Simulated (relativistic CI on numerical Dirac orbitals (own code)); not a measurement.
# Cm73+: q coefficients and field-shift factors

Computed by Dirac-Coulomb-Breit CI, orbitals from a KLI potential per configuration, derivatives by finite differences, unscaled Slater integrals, QED left out (own radial code, finite nucleus).

CI space (outside the closed core [Ne]): 3s²3p⁶3d⁵, 3s²3p⁵3d⁶, 3s²3p⁴3d⁷, 3s3p⁶3d⁶, 3p⁶3d⁷, 3s3p⁵3d⁷, 3s²3p⁶3d⁴4s, 3s²3p⁶3d³4s². Levels of other configurations are missing.

With x = (α/α₀)² − 1 an excitation energy changes as ω = ω₀ + qx; K = 2q/ω₀ is the relative enhancement. Terms are leading LS components, so labels can repeat. The field-shift factor is F = δν/δ⟨r²⟩ for the transition from the lowest level.

Lowest level 3s²3p⁶3d⁵ ²D5/2.

```csv
Level,ω₀ (cm⁻¹),q (cm⁻¹),K,F (GHz/fm²)
3s²3p⁶3d⁵ ⁶S5/2,1814468,2.032e+06,2.24,181
3s²3p⁶3d⁵ ⁴G7/2,1932755,2.01e+06,2.08,182
3s²3p⁶3d⁵ ²H11/2,1934156,1.977e+06,2.04,183
3s²3p⁶3d⁵ ⁴D3/2,1964611,2.033e+06,2.07,182
3s²3p⁶3d⁵ ²G9/2,2012742,2.004e+06,1.99,184
3s²3p⁶3d⁵ ²D5/2,2065870,2.021e+06,1.96,184
3s²3p⁶3d⁵ ²F7/2,2111466,2.017e+06,1.91,183
3s²3p⁶3d⁵ ²S1/2,2135824,2.057e+06,1.93,184
3s²3p⁶3d⁵ ²D3/2,2343289,2.066e+06,1.76,192
3s²3p⁶3d⁵ ⁶S5/2,3734501,4.059e+06,2.17,361
3s²3p⁶3d⁵ ⁴G11/2,3825744,4.013e+06,2.1,364
3s²3p⁶3d⁵ ⁴D7/2,3835363,4.046e+06,2.11,362
3s²3p⁶3d⁵ ⁴G9/2,3853128,4.027e+06,2.09,362
```

At this charge energies of transitions that change n are usually good to better than 1 %, and those within a shell (Δn = 0) to a few per cent.
